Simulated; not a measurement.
Ideal-gas functions of `F[CH2][SnH2][SH]` at 400 K and 1 bar, from a frequency run at PBE0-D4/def2-TZVP.

Molar mass 186.83 g/mol, point group C1 (symmetry number 1), electronic degeneracy 1, moments of inertia 140.602, 245.108, 359.592 u Å². Harmonic wavenumbers (cm⁻¹, unscaled): 31, 106, 146, 206, 357, 361, 476, 565, 582, 698, 727, 756, 1056, 1247, 1275, 1466, 1939, 1952, 2708, 3058, 3125.

Use S(trans) = R[1.5 ln M + 2.5 ln T − 1.1517]; rotational temperatures θ = 24.2544 K / I; S(rot) = R[ln(√π/σ · √(T³/θAθBθC)) + 1.5]; for each mode x = 1.438777 ν̃/T, S = R[x/(eˣ − 1) − ln(1 − e⁻ˣ)] and H = RT x/(eˣ − 1); 1 cm⁻¹ = 0.0119627 kJ/mol; R = 8.31446 J/(mol·K).

By hand: the entropy, in J/(mol·K).

Translation 180.2. Rotation: θ = 0.1725, 0.099, 0.0674 K, giving 120.1. Vibration, mode by mode: 26.56, 16.38, 13.76, 10.99, 6.78, 6.70, 4.79, 3.72, 3.54, 2.55, 2.35, 2.16, 0.91, 0.52, 0.48, 0.27, 0.06, 0.06, 0.01, 0.00, 0.00, in all 102.6. Electronic 0.0. Sum 402.9 J/(mol·K).

By hand: H − E and G − E in kJ/mol, counted from the electronic energy.

Zero-point energy ½ × 22837 × 0.0119627 = 136.6; thermal vibration 20.0; translation, rotation and pV give 4 RT = 13.3. H − E = 169.9 kJ/mol, and G − E = 169.9 − 400 × 402.9/1000 = 8.7 kJ/mol.

Vibration gives 25 % of the entropy, 56.7 J/(mol·K) of it from the modes under 150 cm⁻¹: soft modes count most, and the harmonic formula is weakest for them. The sum counts one conformer and one mirror image; others add a mixing term.

Wall times of runs on this molecule (9 atoms): PBE0-D4/def2-TZVP relaxation, 49 s; PBE0-D4/def2-TZVP vibrational analysis, 1.8 min. They ran on 4 threads of Arm Neoverse V2. The hosts were shared, and the program was a development build.
